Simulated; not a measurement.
Species: C4+. Configuration: [He]. All-electron calculation, scalar-relativistic Kohn-Sham, exchange-only PBE, spin-unpolarised, spherical densities, point nucleus. Program: a radial shooting solver on a logarithmic mesh with Libxc functionals.

Radial electron density D(r) = 4 pi r^2 rho(r):

r (bohr),D(r) (e/bohr)
0.009744,0.1321
0.01056,0.1535
0.01134,0.1756
0.01229,0.2037
0.01331,0.2361
0.01431,0.2694
0.0155,0.3116
0.01665,0.3548
0.01804,0.4094
0.01954,0.4718
0.021,0.5353
0.02275,0.6150
0.02445,0.6958
0.02649,0.7966
0.02869,0.9103
0.03083,1.024
0.0334,1.166
0.0359,1.306
0.03889,1.479
0.04212,1.669
0.04527,1.856
0.04904,2.082
0.0527,2.301
0.05709,2.562
0.06185,2.841
0.06646,3.105
0.072,3.411
0.07737,3.696
0.08382,4.018
0.0908,4.341
0.09758,4.627
0.1057,4.934
0.1145,5.221
0.1231,5.454
0.1333,5.678
0.1433,5.839
0.1552,5.964
0.1681,6.026
0.1807,6.021
0.1957,5.942
0.2103,5.804
0.2278,5.577
0.2468,5.274
0.2652,4.944
0.2873,4.522
0.3088,4.104
0.3345,3.612
0.3624,3.108
0.3894,2.660
0.4218,2.182
0.4533,1.783
0.4911,1.384
0.532,1.040
0.5717,0.7806
0.6193,0.5475
0.6656,0.3841
0.721,0.2485
0.781,0.1532
0.8394,0.09481
0.9093,0.05275
0.9771,0.02955
1.059,0.01459

D(r) has 1 maximum, at r = 0.174 bohr.

The run behind this took 0.03 s (wall time) on one thread of Arm Neoverse N1. The host was shared with other jobs, which can slow a run.
